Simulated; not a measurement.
The actinium ion Ac2+, configuration [Rn] 7s1 (the NIST ground configuration). Calculated with a radial shooting solver on a logarithmic mesh with Libxc functionals: scalar-relativistic Kohn-Sham, LDA (Slater exchange, VWN5 correlation), spin-polarised, spherical densities, finite nucleus; open shells are filled with parallel spins first (spin-orbit coupling, left out, can overturn this in heavy ions); Fermi nuclear charge, rms radius 5.6697 fm; hard spherical wall at 2 bohr.

Normalised radial functions P(r) = r R(r), r in bohr:

r	6s up	6d up
0.001401	0.0987	0.0001
0.002056	0.1226	0.0001
0.003043	0.1470	0.0004
0.004504	0.1647	0.0011
0.006612	0.1641	0.0030
0.009786	0.1279	0.0082
0.01448	0.0387	0.0219
0.02126	-0.0976	0.0539
0.03147	-0.2294	0.1237
0.04657	-0.2225	0.2471
0.06837	0.0218	0.3916
0.1012	0.3306	0.4187
0.1497	0.1900	0.1045
0.2198	-0.3777	-0.4462
0.3253	-0.3238	-0.5385
0.4815	0.5526	0.2909
0.7069	0.4955	0.9246
1.046	-0.7826	-0.0397
1.548	-1.0392	-1.1729

6s up: eigenvalue 13.929 eV, 5 radial nodes at r = 0.0163, 0.0667, 0.171, 0.380, 0.834 bohr, <r> = 1.24 bohr, 90 % of the charge inside 1.64 bohr. 6d up (empty): eigenvalue 114.03 eV, 3 radial nodes at r = 0.162, 0.431, 1.04 bohr, <r> = 1.22 bohr, 90 % of the charge inside 1.71 bohr.

Cost: the calculation behind this needed 0.29 s of wall time on one thread (processor not recorded).
